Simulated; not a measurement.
A nudged elastic band was laid between two geometries of BH4NO + H3N (11 atoms, charge 0, multiplicity 1).

All numbers below come from RKS r2SCAN-D4/def2-SVP.

| Item | Value |
| --- | --- |
| movable images | 7 |
| climbing image | yes |
| spring | 5.0 eV/Å² |
| optimiser | quadratic models (default) |
| start path | through a guess of the saddle point |
| force threshold | 0.05 eV/Å |
| iteration limit | 60 |
| end points | relaxed |

Image 0:

```xyz
11
Properties=species:S:1:pos:R:3
B -0.162 -0.436 -0.227
H -0.154 -1.019 0.837
O 0.999 -0.034 -0.843
H 1.781 -0.282 -0.340
N -1.385 -0.180 -0.869
H -2.276 -0.475 -0.496
H -1.435 0.269 -1.776
N -0.140 2.376 1.221
H -0.964 2.069 0.699
H 0.636 2.174 0.589
H -0.048 1.692 1.974
```

Image 8:

```xyz
11
Properties=species:S:1:pos:R:3
B 0.014 0.588 -0.585
H -0.656 0.169 3.275
O 1.277 0.136 -0.925
H 1.258 -0.622 -1.517
N -1.173 -0.006 -1.112
H -1.172 -0.847 -1.672
H -2.098 0.259 -0.803
N -0.042 1.681 0.327
H -0.887 2.178 0.565
H 0.806 2.151 0.615
H -0.475 0.470 2.599
```

(1) What changes between the two ends?

(2) What energy profile does the band end with?

(3) What is the geometry of the highest image?

Results:

(1) Bonds broken: B1–H2, N8–H11. Bonds formed: B1–N8, H2–H11. BH4NO + H3N becomes BH5N2O + H2.

(2) It converged. The highest image is number 4 of 0 to 8, 1.56 eV above the first end and 2.04 eV above the last; the last end lies 0.47 eV below the first. Beside the main top the profile has a ripple of under 15 meV (maxima at images 2, 4), which may be a very shallow well or noise. Neighbouring images differ by up to 1.6 eV, so the band resolves the path poorly. A vibrational analysis at the climbing image gives 2 clearly imaginary modes (1372i, 136i cm⁻¹): a point of higher order, so a lower path passes nearby. The orbitals stay closed-shell, which can raise the energy where a bond breaks towards radicals; this wasn't checked here.

```tsv
image	path coordinate (Å)	energy (eV)	B1–H2 (Å)	N8–H11 (Å)	B1–N8 (Å)
0	0.00	0.00	1.21	1.02	3.16
1	1.66	0.12	1.22	1.02	2.92
2	3.31	0.26	1.24	1.02	1.67
3	4.97	0.25	1.24	1.02	1.73
4	6.62	1.56	1.49	1.28	1.59
5	7.45	-0.06	2.27	2.01	1.43
6	8.28	-0.44	3.06	2.48	1.42
7	9.10	-0.47	3.56	2.60	1.42
8	9.93	-0.47	3.94	2.61	1.42
```

(3) 
```xyz
11
Properties=species:S:1:pos:R:3
B -0.098 0.305 0.069
H -0.382 -0.226 1.428
O 1.206 -0.130 -0.204
H 1.245 -0.564 -1.063
N -1.184 0.021 -0.868
H -1.336 -0.970 -1.048
H -2.087 0.430 -0.646
N -0.128 1.790 0.647
H -0.839 2.429 0.294
H 0.794 2.223 0.665
H -0.340 0.848 1.494
```

The run took 7 min on 2 threads of Arm Neoverse V2, on a shared host, peak memory 0.15 GiB.
